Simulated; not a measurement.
Ionisation ladder of lutetium, from Lu44+ to Lu65+. Each ion is in the ground configuration listed by NIST, and IE = E(next ion) - E(this ion). Method: scalar-relativistic Kohn-Sham, BLYP, spin-polarised, spherical densities, finite nucleus; open shells are filled with parallel spins first (spin-orbit coupling, left out, can overturn this in heavy ions); Fermi nuclear charge, rms radius 5.37 fm; computed with a radial shooting solver on a logarithmic mesh with Libxc functionals.

[
 {"species": "Lu44+", "configuration": "[Ar] 3d9", "E (hartree)": "-13193.3702", "IE, Delta-SCF (eV)": "3732.2", "-e(HOMO) (eV)": "3674.0", "HOMO": "3d down", "<r> HOMO (bohr)": "0.185", "IE, NIST (eV)": "3706", "kind": "theory", "error (eV)": "+26.2"},
 {"species": "Lu45+", "configuration": "[Ar] 3d8", "E (hartree)": "-13056.2148", "IE, Delta-SCF (eV)": "3852.7", "-e(HOMO) (eV)": "3794.0", "HOMO": "3d down", "<r> HOMO (bohr)": "0.183", "IE, NIST (eV)": "3828", "kind": "theory", "error (eV)": "+24.7"},
 {"species": "Lu46+", "configuration": "[Ar] 3d7", "E (hartree)": "-12914.6314", "IE, Delta-SCF (eV)": "3974.1", "-e(HOMO) (eV)": "3915.0", "HOMO": "3d down", "<r> HOMO (bohr)": "0.182", "IE, NIST (eV)": "3960", "kind": "theory", "error (eV)": "+14.1"},
 {"species": "Lu47+", "configuration": "[Ar] 3d6", "E (hartree)": "-12768.5864", "IE, Delta-SCF (eV)": "4096.2", "-e(HOMO) (eV)": "4036.9", "HOMO": "3d down", "<r> HOMO (bohr)": "0.181", "IE, NIST (eV)": "4086", "kind": "theory", "error (eV)": "+10.2"},
 {"species": "Lu48+", "configuration": "[Ar] 3d5", "E (hartree)": "-12618.0525", "IE, Delta-SCF (eV)": "4254.5", "-e(HOMO) (eV)": "4192.9", "HOMO": "3d up", "<r> HOMO (bohr)": "0.179", "IE, NIST (eV)": "4211", "kind": "theory", "error (eV)": "+43.5"},
 {"species": "Lu49+", "configuration": "[Ar] 3d4", "E (hartree)": "-12461.7009", "IE, Delta-SCF (eV)": "4382.1", "-e(HOMO) (eV)": "4320.0", "HOMO": "3d up", "<r> HOMO (bohr)": "0.177", "IE, NIST (eV)": "4403", "kind": "theory", "error (eV)": "-20.9"},
 {"species": "Lu50+", "configuration": "[Ar] 3d3", "E (hartree)": "-12300.6628", "IE, Delta-SCF (eV)": "4510.6", "-e(HOMO) (eV)": "4448.0", "HOMO": "3d up", "<r> HOMO (bohr)": "0.176", "IE, NIST (eV)": "4532", "kind": "theory", "error (eV)": "-21.4"},
 {"species": "Lu51+", "configuration": "[Ar] 3d2", "E (hartree)": "-12134.9018", "IE, Delta-SCF (eV)": "4639.9", "-e(HOMO) (eV)": "4577.0", "HOMO": "3d up", "<r> HOMO (bohr)": "0.175", "IE, NIST (eV)": "4673", "kind": "theory", "error (eV)": "-33.1"},
 {"species": "Lu52+", "configuration": "[Ar] 3d1", "E (hartree)": "-11964.3871", "IE, Delta-SCF (eV)": "4769.9", "-e(HOMO) (eV)": "4706.7", "HOMO": "3d up", "<r> HOMO (bohr)": "0.173", "IE, NIST (eV)": "4803", "kind": "theory", "error (eV)": "-33.1"},
 {"species": "Lu53+", "configuration": "[Ar]", "E (hartree)": "-11789.0956", "IE, Delta-SCF (eV)": "5258.5", "-e(HOMO) (eV)": "5204.0", "HOMO": "3p", "<r> HOMO (bohr)": "0.195", "IE, NIST (eV)": "5168", "kind": "theory", "error (eV)": "+90.5"},
 {"species": "Lu54+", "configuration": "[Ne] 3s2 3p5", "E (hartree)": "-11595.8492", "IE, Delta-SCF (eV)": "5372.6", "-e(HOMO) (eV)": "5318.4", "HOMO": "3p down", "<r> HOMO (bohr)": "0.194", "IE, NIST (eV)": "5282", "kind": "theory", "error (eV)": "+90.6"},
 {"species": "Lu55+", "configuration": "[Ne] 3s2 3p4", "E (hartree)": "-11398.4089", "IE, Delta-SCF (eV)": "5485.2", "-e(HOMO) (eV)": "5431.8", "HOMO": "3p down", "<r> HOMO (bohr)": "0.193", "IE, NIST (eV)": "5408", "kind": "theory", "error (eV)": "+77.2"},
 {"species": "Lu56+", "configuration": "[Ne] 3s2 3p3", "E (hartree)": "-11196.8303", "IE, Delta-SCF (eV)": "5633.9", "-e(HOMO) (eV)": "5577.5", "HOMO": "3p up", "<r> HOMO (bohr)": "0.192", "IE, NIST (eV)": "5525", "kind": "theory", "error (eV)": "+108.9"},
 {"species": "Lu57+", "configuration": "[Ne] 3s2 3p2", "E (hartree)": "-10989.7872", "IE, Delta-SCF (eV)": "5751.2", "-e(HOMO) (eV)": "5695.0", "HOMO": "3p up", "<r> HOMO (bohr)": "0.191", "IE, NIST (eV)": "5937", "kind": "theory", "error (eV)": "-185.8"},
 {"species": "Lu58+", "configuration": "[Ne] 3s2 3p1", "E (hartree)": "-10778.4360", "IE, Delta-SCF (eV)": "5866.5", "-e(HOMO) (eV)": "5811.5", "HOMO": "3p up", "<r> HOMO (bohr)": "0.190", "IE, NIST (eV)": "6070", "kind": "theory", "error (eV)": "-203.5"},
 {"species": "Lu59+", "configuration": "[Ne] 3s2", "E (hartree)": "-10562.8468", "IE, Delta-SCF (eV)": "6345.4", "-e(HOMO) (eV)": "6295.9", "HOMO": "3s", "<r> HOMO (bohr)": "0.193", "IE, NIST (eV)": "6326", "kind": "theory", "error (eV)": "+19.4"},
 {"species": "Lu60+", "configuration": "[Ne] 3s1", "E (hartree)": "-10329.6566", "IE, Delta-SCF (eV)": "6472.5", "-e(HOMO) (eV)": "6421.7", "HOMO": "3s up", "<r> HOMO (bohr)": "0.193", "IE, NIST (eV)": "6452", "kind": "theory", "error (eV)": "+20.5"},
 {"species": "Lu61+", "configuration": "[Ne]", "E (hartree)": "-10091.7969", "IE, Delta-SCF (eV)": "14582.6", "-e(HOMO) (eV)": "14431.4", "HOMO": "2p", "<r> HOMO (bohr)": "0.0715", "IE, NIST (eV)": "14228", "kind": "theory", "error (eV)": "+354.6"},
 {"species": "Lu62+", "configuration": "[He] 2s2 2p5", "E (hartree)": "-9555.8968", "IE, Delta-SCF (eV)": "14896.0", "-e(HOMO) (eV)": "14745.9", "HOMO": "2p down", "<r> HOMO (bohr)": "0.0710", "IE, NIST (eV)": "14542", "kind": "theory", "error (eV)": "+354.0"},
 {"species": "Lu63+", "configuration": "[He] 2s2 2p4", "E (hartree)": "-9008.4782", "IE, Delta-SCF (eV)": "15204.0", "-e(HOMO) (eV)": "15057.1", "HOMO": "2p down", "<r> HOMO (bohr)": "0.0706", "IE, NIST (eV)": "14890", "kind": "theory", "error (eV)": "+314.0"},
 {"species": "Lu64+", "configuration": "[He] 2s2 2p3", "E (hartree)": "-8449.7408", "IE, Delta-SCF (eV)": "15621.2", "-e(HOMO) (eV)": "15463.8", "HOMO": "2p up", "<r> HOMO (bohr)": "0.0700", "IE, NIST (eV)": "15211", "kind": "theory", "error (eV)": "+410.2"},
 {"species": "Lu65+", "configuration": "[He] 2s2 2p2", "E (hartree)": "-7875.6735", "IE, Delta-SCF (eV)": "15944.6", "-e(HOMO) (eV)": "15788.2", "HOMO": "2p up", "<r> HOMO (bohr)": "0.0696", "IE, NIST (eV)": "16730", "kind": "theory", "error (eV)": "-785.4"}
]

Reference values: NIST Atomic Spectra Database (exp. = measured, semi-emp. = semi-empirical, theory = theoretical value adopted there). The ionisation energy per charge of the ion left behind rises most, in proportion, at Lu61+ ([Ne]), from 106.11 to 235.20 eV. Open shells are spherical and high-spin; term and fine-structure splittings are not resolved. Spin-orbit splitting is averaged out at the scalar-relativistic level.

Time and hardware: 23 timed runs behind this took 0.06 to 0.13 s of wall time each (median 0.1 s), on one thread (processor not recorded).
